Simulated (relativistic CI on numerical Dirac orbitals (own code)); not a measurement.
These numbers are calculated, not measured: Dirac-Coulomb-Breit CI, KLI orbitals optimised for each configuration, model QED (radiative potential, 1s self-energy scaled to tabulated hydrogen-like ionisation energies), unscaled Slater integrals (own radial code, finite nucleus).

The strongest absorption lines from the ground level of an ion, among the configurations computed and to levels below about 44200 eV (vacuum wavelength in nm, gf): 0.02998 (0.046), 0.03027 (0.0001), 0.03095 (0.06), 0.03724 (0.12), 0.04078 (0.0013), 0.04110 (0.27), 0.11373 (0.58), 3.6016 (0.0045).

Problem. Which ion is it?
A. Ds104+
B. Ds106+
C. Ds108+
D. Md97+

Solution. B. Ds106+ has 4 electrons and the ground level 2s2 1S_0; the strongest line goes to 2s.2p 1P°_1. The pattern of lines fixes the number of electrons, and along that sequence the line energies rise steadily with the charge (about as its square where n changes within one kind of shell, about linearly where n is kept but much faster in heavy ions where fine structure, which grows about as Z⁴, sets the gap, and irregularly where shells cross), which fixes Z. Configurations outside the model, such as inner-shell arrays, can give stronger lines. At this charge energies of transitions that change n are usually good to better than 1 %, and those within a shell (Δn = 0) to a few per cent.

LS names give the leading component of a level, which can be under half, so a name can repeat, a term be missing and a line seem to break the LS rules.

The calculation behind this took 0.45 s of wall time on one thread (processor not recorded).
